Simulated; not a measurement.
Isolated molecules relaxed with PBE0-D4/def2-TZVP; ΔE leaves out vibrations. CBS: MP2 limit from def2 TZ/QZ plus the TZ coupled-cluster correction, frozen cores. This one scheme is used for every species. DFT in def2-TZVPP. B3LYP here is the variant with VWN-RPA as its local correlation; programs differ in this. One conformer a species, not always the lowest.

Reaction (ligand exchange at a B–C bond): `[SiH3]BCS[SiH3]` + HCl → `[SiH3]BCl` + `CS[SiH3]`

```tsv
level	ΔE (kJ/mol)
PBE-D4	-90.8
r2SCAN-D4	-93.5
B3LYP-D4	-91.5
ωB97M-V	-91.1
r2SCAN	-95.4
B3LYP	-100.5
HF/def2-TZVPP	-102.8
SCS-MP2/def2-QZVPP	-94.1
```

Problem. What does CCSD(T)/CBS give? (Best estimate.)

Solution. Computed: -90.3 kJ/mol. The listed levels differ from it by -0.5, -3.2, -1.2, -0.8, -5.1, -10.2, -12.5, -3.8 kJ/mol.

Largest T1 diagnostic among the species: 0.014.

In def2-TZVPP, CCSD(T) changes the Hartree–Fock value by +11.6 kJ/mol (the triples alone add +0.2 kJ/mol) and MP2 changes it by +10.0 kJ/mol. The D4 term adds +9.0 kJ/mol with B3LYP and +5.3 kJ/mol with PBE0; it sums over pairs of atoms, weighted by their polarisabilities, and B3LYP, whose exchange is more repulsive, gets the larger term.

CCSD(T)/CBS has its own doubt, a few kJ/mol and more with outer-core shells, so smaller differences from it don't rank the levels.

Wall times of runs on species here (2 to 14 atoms): PBE-D4/def2-TZVPP single point (4 runs), 0.25 to 4.1 s each; PBE0-D4/def2-TZVP vibrational analysis (3 runs), 1.5 to 48 s each. They ran on 2 to 4 threads of various AMD EPYC and Arm Neoverse processors (where recorded). Some hosts were shared with other jobs. The program was a development build.
